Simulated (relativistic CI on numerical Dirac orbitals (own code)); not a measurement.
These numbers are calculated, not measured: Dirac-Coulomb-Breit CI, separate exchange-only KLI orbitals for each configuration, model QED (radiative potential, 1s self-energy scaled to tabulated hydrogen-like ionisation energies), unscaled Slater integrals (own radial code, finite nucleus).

The strongest absorption lines from the ground level of an ion, among the configurations computed and to levels below about 298 eV (vacuum wavelength in Å, gf): 51.488 (3.8), 54.137 (7.4), 67.147 (14), 69.107 (1.6), 71.334 (2.3), 72.963 (2.2), 83.086 (1.9), 85.105 (1.5).

Q: Which ion is it?
A. Cf²⁸⁺
B. Fm³⁰⁺
C. No³²⁺
D. Cf³⁰⁺

A: A. Cf²⁸⁺ has 70 electrons and the ground level 5s2 5p6 5d2 3F_2; the strongest line goes to 5s2 5p6 5d 5f 3G°_3. The pattern of lines fixes the number of electrons, and along that sequence the line energies rise steadily with the charge (about as its square where n changes within one kind of shell, about linearly where n is kept but much faster in heavy ions where fine structure, which grows about as Z⁴, sets the gap, and irregularly where shells cross), which fixes Z. Configurations outside the model, such as inner-shell arrays, can give stronger lines. At this charge energies of transitions that change n are usually good to better than 1 %, and those within a shell (Δn = 0) to a few per cent. Terms inside the open d or f shell come out 10 to 20 % too wide with unscaled integrals.

LS names give the leading component of a level, which can be under half, so a name can repeat, a term be missing and a line seem to break the LS rules.

The calculation behind this needed 1.3 s (wall time) on one thread of Intel Xeon 6975P-C (Granite Rapids). The host was shared with other jobs.
